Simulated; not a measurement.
BFH4O (SMILES BF.O) moved off its minimum; all values from the program, cores frozen in correlated methods.
(charge 0, multiplicity 1)
```xyz
7

B     -0.6715     0.2727     0.2504
H     -0.9138     0.4026     1.3636
H     -1.6101    -0.2289    -0.6511
F      0.1167     1.2349    -0.4920
O      0.3405    -1.1327     0.0933
H      1.1675    -0.9492     0.7986
H      0.7145    -1.3950    -0.6435
```

Problem. Give the forces (eV/Å), the total energy and the dipole at CCSD(T)/cc-pVTZ.

Solution. 
```json
[
 {"atom": "B1", "Fx": "-0.638", "Fy": "-0.288", "Fz": "-6.045"},
 {"atom": "H2", "Fx": "0.179", "Fy": "0.114", "Fz": "1.201"},
 {"atom": "H3", "Fx": "1.317", "Fy": "1.034", "Fz": "2.052"},
 {"atom": "F4", "Fx": "-0.954", "Fy": "-1.083", "Fz": "1.791"},
 {"atom": "O5", "Fx": "0.439", "Fy": "2.818", "Fz": "10.267"},
 {"atom": "H6", "Fx": "-3.162", "Fy": "-0.916", "Fz": "-2.964"},
 {"atom": "H7", "Fx": "2.819", "Fy": "-1.678", "Fz": "-6.302"}
]
```
Energy -202.0553 hartree, dipole 4.61 D.
